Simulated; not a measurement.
Computed with an electronic-structure code.

Basis-set series for CH6AlNSi, SMILES `C=[N][AlH][SiH3]`. Charge 0, multiplicity 1. The geometry is a stationary point of PBE0-D4/def2-TZVP. It is one conformer, not always the lowest.

```csv
functional,basis,functions,energy (Eh),HOMO (eV),LUMO (eV)
PBE0-D4,def2-SVP,94,-627.78355,-6.83,-1.08
PBE0-D4,def2-QZVPP,434,-628.09929,-6.86,-1.22
ωB97M-V,def2-SVP,94,-628.03688,-9.09,0.65
ωB97M-V,def2-QZVPP,434,-628.35738,-9.16,0.28
```

(1) Give the rows for def2-TZVPP. (Best estimate.)

Answers

(1) The calculation gave: 
```tsv
functional	basis	functions	energy (Eh)	HOMO (eV)	LUMO (eV)
PBE0-D4	def2-TZVPP	230	-628.07693	-6.86	-1.19
ωB97M-V	def2-TZVPP	230	-628.33593	-9.15	0.47
```

Positive LUMOs are unbound and depend on the basis.

Wall times of runs on this molecule (10 atoms): PBE0-D4/def2-SVP single point, 1.1 s; PBE0-D4/def2-TZVP relaxation, 3.9 min. They ran on 2 threads of Intel Xeon 6975P-C. The hosts were shared, so the times are rough. The program was a development build.
